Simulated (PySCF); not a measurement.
Compound: CH9NO3SSi3.
Z-matrix (Å and degrees, PBE0-D3(BJ)/def2-SVP geometry), rows numbered from 1:
```
C 
S   1  1.8253
Si  2  2.1219  1   98.58
O   3  1.6638  2  111.18  1   -61.63
Si  4  1.6663  3  130.85  2   -95.31
O   5  1.6625  4  107.35  3   -14.84
Si  6  1.6628  5  129.30  4   -11.78
N   7  1.7135  6  107.82  5   -90.29
O   3  1.6553  2  105.93  1  -179.05
H   1  1.0984  2  111.20  3    60.57
H   1  1.0978  2  106.65  3   179.27
H   1  1.0995  2  111.45  3   -62.40
H   3  1.4827  2  112.03  1    58.40
H   5  1.4860  4  108.50  3  -134.40
H   5  1.4858  4  110.13  3   103.71
H   7  1.4811  6  107.58  5   142.13
H   8  1.0140  7  119.60  6   165.67
H   8  1.0139  7  119.68  6   -51.09
```

NICS = −σ at a ghost point: NICS(0) at the centroid of the ring atoms, NICS(1) 1 Å to either side along the normal of their mean plane, zz for the tensor component along that normal. Level: GIAO PBE0/pcSseg-1 (PySCF, non-relativistic, gas phase) on the PBE0-D3(BJ)/def2-SVP geometry, one conformer.

Ring bond lengths (Å), with Mayer bond orders in brackets: Si3–O4 1.664 (0.90), O4–Si5 1.666 (0.89), Si5–O6 1.662 (0.92), O6–Si7 1.663 (0.90), Si7–O9 1.665 (0.89), O9–Si3 1.655 (0.94).

Question: Give the NICS values of each ring in ppm.

Answer: 
```tsv
ring	type	NICS(0)	NICS(1), two faces	NICS(1)zz, two faces	rms pucker (Å)	centre to ring atoms, mean (Å)
Si3–O4–Si5–O6–Si7–O9	6-membered ring with 3 O and 3 Si; formal bonds all single	-2.1	-0.1 / -0.3	4.2 / 4.1	0.12	1.65
```

Question: What do they say, and how far can they be read as aromaticity?

Answer: 
- Si3–O4–Si5–O6–Si7–O9: mean NICS(1)zz 4.2 ppm, deshielded. Si3, Si5, Si7 have four or more neighbours; no verdict on aromaticity is drawn.

Question: List the ring angles and the Hirshfeld charges of the ring atoms.

Answer: 
- Si3–O4–Si5–O6–Si7–O9: Si3 108.3° (+0.432 e), O4 130.8° (-0.316 e), Si5 107.3° (+0.463 e), O6 129.3° (-0.319 e), Si7 108.8° (+0.491 e), O9 129.1° (-0.315 e); sum 713.7° against 720° for a flat convex ring.

Question: What are the shieldings of the ring atoms and their hydrogens in the same run (means over atoms taken as equivalent)?

Answer: 
| atoms | environment | σ isotropic (ppm) | principal values of the symmetric part, first atom (ppm) |
| --- | --- | --- | --- |
| Si3 | oxygen-bound silicon | 372.2 | 340.6, 361.4, 414.6 |
| O4 | siloxane oxygen | 227.4 | 184.5, 230.9, 266.9 |
| Si5 | oxygen-bound silicon | 384.3 | 358.3, 395.1, 399.6 |
| O6 | siloxane oxygen | 235.0 | 192.4, 231.0, 281.7 |
| Si7 | oxygen-bound silicon | 397.5 | 383.5, 386.5, 422.5 |
| O9 | siloxane oxygen | 225.3 | 196.8, 234.3, 244.7 |
| H13 | Si–H hydrogen | 25.80 | 21.8, 24.0, 31.6 |
| H14 | Si–H hydrogen | 26.08 | 22.8, 23.5, 31.9 |
| H15 | Si–H hydrogen | 26.06 | 22.7, 23.9, 31.6 |
| H16 | Si–H hydrogen | 26.29 | 22.4, 24.0, 32.5 |

Question: How do the values depend on the level or the medium?

Answer: 
```csv
level,"NICS(0), Si3–O4–Si5–O6–Si7–O9","mean NICS(1)zz, Si3–O4–Si5–O6–Si7–O9"
"PBE0/pcSseg-1, gas",-2.1,4.2
"mPW1PW91/pcSseg-1, gas",-2.1,4.1
"PBE0/pcSseg-1, IEF-PCM methanol",-2.1,4.1
"PBE0/pcSseg-1, IEF-PCM water",-2.1,4.1
```

The geometry is the same throughout; the continuum's cavity takes Bondi-type radii × 1.2.

On one thread, Arm Neoverse N1, shared host, this took 79 s wall. This is the whole shielding run at PBE0/pcSseg-1, SCF included.
